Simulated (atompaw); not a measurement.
**Varying the PAW (atompaw) potential for As**

Base potential:

- Element: arsenic (As)
- Generator: atompaw 4.2.0.5
- Type: PAW
- Functional: PBE
- Relativity: scalar-relativistic
- Frozen core: [Ar] 3d10
- Valence charge: 5
- Reference configuration: 4s2 4p3
- Partial waves: 4s (bound): rc 2.20 bohr; 4s channel at -0.3 Ry: rc 1.50 bohr; 4p (bound): rc 2.20 bohr; 4p channel at 0.1 Ry: rc 2.20 bohr; 4d channel at 0.1 Ry: rc 2.20 bohr; 4d channel at 0.85 Ry: rc 2.20 bohr
- Local potential: bessel scheme, radius 1.90 bohr
- Core correction: smooth core density matched at 1.75 bohr
- Augmentation charge: sinc compensation charge, radius 1.75 bohr; PAW radius 2.20 bohr; waves and projectors: custom rrkj vanderbiltortho

All-electron outer shells of the reference configuration (PBE, scalar-relativistic, ld1.x):

```tsv
shell	level (eV)	outermost node (bohr)	outermost maximum (bohr)
3p	-133.68	0.22	0.52
3d	-40.65	–	0.47
4s	-14.49	0.73	1.61
4p	-5.19	0.78	2.00
```

Cutoffs, loose and tight: the cutoffs (Ry, on a coarse ladder) from which the occupation-weighted sum of valence levels, in a spherical-Bessel basis at the reference potential, stays within 10 and 1 mRy of its value at 400 Ry. They see the waves, projectors and local potential, not the compensation charge or the core. A dash means not determined.

```csv
change,outcome,"cutoff, loose","cutoff, tight",bound ghosts
base,generated,10 Ry,15 Ry,none
"local potential vpsmatchnc scheme with l = 3 at 0 Ry, radius 1.90 bohr",failed: atompaw: The overlap operator has at least one negative eigenvalue!,–,–,–
removed wave 4d channel at 0.85 Ry: rc 2.20 bohr,generated,10 Ry,15 Ry,none
"augmentation sinc compensation charge, radius 1.30 bohr; PAW radius 2.20 bohr; waves and projectors: custom rrkj vanderbiltortho","generated, no UPF (negative core plus compensation charge)",10 Ry,15 Ry,none
"local potential bessel scheme, radius 0.98 bohr",generated,10 Ry,15 Ry,none
wave 4s channel at -0.3 Ry: rc 1.50 bohr becomes 4s channel at -0.3 Ry: rc 1.86 bohr,generated,10 Ry,15 Ry,none
```

(1) What comes out with this change to the base: all radii scaled by about 1.16 (s 2.56, p 2.56, d 2.56 bohr); local potential bessel scheme, radius 2.22 bohr; augmentation sinc compensation charge, radius 2.04 bohr; PAW radius 2.56 bohr; waves and projectors: custom rrkj vanderbiltortho; core correction smooth core density matched at 2.04 bohr?

Answers

(1) outcome: generated; cutoff, loose: 10 Ry; cutoff, tight: 12 Ry; bound ghosts: none.

Timing: 7 timed runs behind this (1 unconverged or failed) lasted 11 to 12 s of wall time each (median 11 s), on one thread (processor not recorded).
